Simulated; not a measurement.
The numbers below are computed, except where a source is named.
Species: Md XXXIII. Configuration: [Xe] 4f14 5d1.

Code: a radial shooting solver on a logarithmic mesh with Libxc functionals. Model: scalar-relativistic Kohn-Sham, PBE, spin-polarised, spherical densities, finite nucleus; open shells are filled with parallel spins first (spin-orbit coupling, left out, can overturn this in heavy ions); Fermi nuclear charge, rms radius 5.89 fm (estimated from 0.836 A^(1/3) + 0.57 fm).

Energy parts (eV):
part                       energy
total                  -956780.72
kinetic                1178317.87
electron-nucleus      -2401588.93
Hartree                 280658.39
exchange-correlation    -14168.05

Orbitals (lengths in bohr, moments of r in powers of bohr):
[
 {"orbital": "1s up", "occ.": "1", "eigenvalue (eV)": "-147187.3", "<1/r>": "146.7", "<r^2>": "0.0001988"},
 {"orbital": "1s down", "occ.": "1", "eigenvalue (eV)": "-147187.3", "<1/r>": "146.7", "<r^2>": "0.0001988"},
 {"orbital": "2s up", "occ.": "1", "eigenvalue (eV)": "-29347.26", "<1/r>": "34.66", "<r^2>": "0.002930"},
 {"orbital": "2s down", "occ.": "1", "eigenvalue (eV)": "-29346.88", "<1/r>": "34.66", "<r^2>": "0.002930"},
 {"orbital": "2p up", "occ.": "3", "eigenvalue (eV)": "-23674.95", "<1/r>": "27.27", "<r^2>": "0.002773"},
 {"orbital": "2p down", "occ.": "3", "eigenvalue (eV)": "-23674.60", "<1/r>": "27.27", "<r^2>": "0.002773"},
 {"orbital": "3s up", "occ.": "1", "eigenvalue (eV)": "-8331.534", "<1/r>": "12.65", "<r^2>": "0.01879"},
 {"orbital": "3s down", "occ.": "1", "eigenvalue (eV)": "-8331.361", "<1/r>": "12.65", "<r^2>": "0.01879"},
 {"orbital": "3p up", "occ.": "3", "eigenvalue (eV)": "-6788.148", "<1/r>": "10.62", "<r^2>": "0.02099"},
 {"orbital": "3p down", "occ.": "3", "eigenvalue (eV)": "-6787.962", "<1/r>": "10.62", "<r^2>": "0.02099"},
 {"orbital": "3d up", "occ.": "5", "eigenvalue (eV)": "-5640.882", "<1/r>": "9.728", "<r^2>": "0.01763"},
 {"orbital": "3d down", "occ.": "5", "eigenvalue (eV)": "-5640.583", "<1/r>": "9.728", "<r^2>": "0.01763"},
 {"orbital": "4s up", "occ.": "1", "eigenvalue (eV)": "-2906.913", "<1/r>": "5.583", "<r^2>": "0.08415"},
 {"orbital": "4s down", "occ.": "1", "eigenvalue (eV)": "-2906.558", "<1/r>": "5.583", "<r^2>": "0.08415"},
 {"orbital": "4p up", "occ.": "3", "eigenvalue (eV)": "-2400.207", "<1/r>": "4.787", "<r^2>": "0.1004"},
 {"orbital": "4p down", "occ.": "3", "eigenvalue (eV)": "-2399.872", "<1/r>": "4.787", "<r^2>": "0.1004"},
 {"orbital": "4d up", "occ.": "5", "eigenvalue (eV)": "-1960.144", "<1/r>": "4.332", "<r^2>": "0.1073"},
 {"orbital": "4d down", "occ.": "5", "eigenvalue (eV)": "-1959.734", "<1/r>": "4.332", "<r^2>": "0.1073"},
 {"orbital": "4f up", "occ.": "7", "eigenvalue (eV)": "-1522.067", "<1/r>": "4.010", "<r^2>": "0.09847"},
 {"orbital": "4f down", "occ.": "7", "eigenvalue (eV)": "-1521.645", "<1/r>": "4.011", "<r^2>": "0.09839"},
 {"orbital": "5s up", "occ.": "1", "eigenvalue (eV)": "-1323.770", "<1/r>": "2.746", "<r^2>": "0.3089"},
 {"orbital": "5s down", "occ.": "1", "eigenvalue (eV)": "-1321.857", "<1/r>": "2.749", "<r^2>": "0.3085"},
 {"orbital": "5p up", "occ.": "3", "eigenvalue (eV)": "-1141.457", "<1/r>": "2.411", "<r^2>": "0.3738"},
 {"orbital": "5p down", "occ.": "3", "eigenvalue (eV)": "-1139.251", "<1/r>": "2.413", "<r^2>": "0.3736"},
 {"orbital": "5d up", "occ.": "1", "eigenvalue (eV)": "-967.6191", "<1/r>": "2.172", "<r^2>": "0.4352"},
 {"orbital": "5d down", "occ.": "0", "eigenvalue (eV)": "-965.3478", "<1/r>": "2.172", "<r^2>": "0.4353"},
 {"orbital": "6s up", "occ.": "0", "eigenvalue (eV)": "-760.2323", "<1/r>": "1.613", "<r^2>": "0.8691"},
 {"orbital": "6s down", "occ.": "0", "eigenvalue (eV)": "-758.8595", "<1/r>": "1.611", "<r^2>": "0.8699"},
 {"orbital": "6p up", "occ.": "0", "eigenvalue (eV)": "-677.2102", "<1/r>": "1.454", "<r^2>": "1.030"},
 {"orbital": "6p down", "occ.": "0", "eigenvalue (eV)": "-675.9481", "<1/r>": "1.453", "<r^2>": "1.031"}
]

The highest occupied level is 5d up at -967.62 eV. Summed over all electrons, <r^2> = 6.879 bohr^2, which gives a Langevin (diamagnetic) susceptibility term of -5.45 x 10^-6 cm^3/mol. Spin moment in Bohr magnetons: 1.

The run behind this took 0.26 s on one thread (processor not recorded).
